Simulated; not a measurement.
Results of a calculation; reference values are marked as such.
Species: Be. Configuration: [He] 2s1 3d1 (not the ground configuration).

Code: a radial shooting solver on a logarithmic mesh with Libxc functionals. Model: scalar-relativistic Kohn-Sham, SCAN, spin-unpolarised, spherical densities, finite nucleus; meta-GGA in the generalised Kohn-Sham scheme; Fermi nuclear charge, rms radius 2.519 fm.

Energy parts (eV):
| part | energy |
|---|---|
| total | -390.576 |
| kinetic | 389.151 |
| electron-nucleus | -878.328 |
| Hartree | 168.176 |
| exchange-correlation | -69.574 |

Orbitals (lengths in bohr, moments of r in powers of bohr; <r^-3> diverges for s and p1/2):
orbital  occ.  eigenvalue (eV)     <r>    <r^-3>   <r^4>   <1/r>
1s          2        -117.2391  0.4172         -  0.1506   3.679
2s          1         -10.6732   2.342         -   74.02  0.5984
3d          1          -0.6387   10.52  0.003006   25970  0.1127

The highest occupied level is 3d at -0.639 eV. The electron density at the nucleus is 35.52 e/bohr^3 (large components only).

Run time: the calculation behind this needed 0.62 s of wall time on one thread (processor not recorded).
